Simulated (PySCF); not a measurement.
Compound: C3H6BrGa.
Geometry (GFN2-xTB, Å), atoms numbered from 1 in this order:
```
atom  x, y, z in Å
C1    -1.963    0.124    0.440
C2    -0.522   -0.255    0.418
C3     0.446    0.420   -0.199
Ga4    2.321   -0.267   -0.093
Br5    4.102    0.762   -1.084
H6    -2.567   -0.682    0.024
H7    -2.290    0.278    1.468
H8    -2.142    1.034   -0.130
H9    -0.277   -1.166    0.963
H10    0.209    1.333   -0.746
H11    2.689   -1.580    0.698
```

The closed-shell ground state was solved at several levels (PySCF, density fitting, gas phase). Relativistic effects, spin–orbit coupling among them, are left out although an element past zinc is present.

```
              level  basis functions  HOMO (eV)  LUMO (eV)  gap (eV)  dipole (D)
CAM-B3LYP/def2-SVPD              187      -9.10      -0.71      8.39        3.14
      PBE0/pcSseg-1              163      -7.80      -1.64      6.16        3.13
```

Task: Estimate the row for B3LYP/pcJ-1 (pcSseg-1 on Br, pcSseg-1 on Ga), a basis of 223 functions; the other rows only guide the guess.

Result: HOMO -7.52 eV, LUMO -1.84 eV, gap 5.68 eV, dipole 3.05 D.

Task: Over all these levels, which gives the widest orbital gap and which the narrowest?

Result: CAM-B3LYP/def2-SVPD (range-separated hybrid) has the widest, 8.39 eV, and B3LYP/pcJ-1 (pcSseg-1 on Br, pcSseg-1 on Ga) (global hybrid, 20 % exact exchange) the narrowest, 5.68 eV. Functional and basis both differ between the two, so the spread mixes both effects.

Task: How far do the dipole and the HOMO energy spread over the levels?

Result: The dipole runs from 3.05 to 3.14 D (mean 3.11 D) and the HOMO from -9.10 to -7.52 eV.

One conformer stands for the species.

Timing: 3 timed runs behind this (inputs of 11 atoms) needed 34 to 68 s of wall time each, on one thread of Arm Neoverse N1. Among them: PBE0/pcSseg-1 NMR shielding, 34 s; TDDFT CAM-B3LYP/def2-SVPD, 58 s. This isn't a like-for-like benchmark. The hosts were shared with other jobs, which can slow a run.
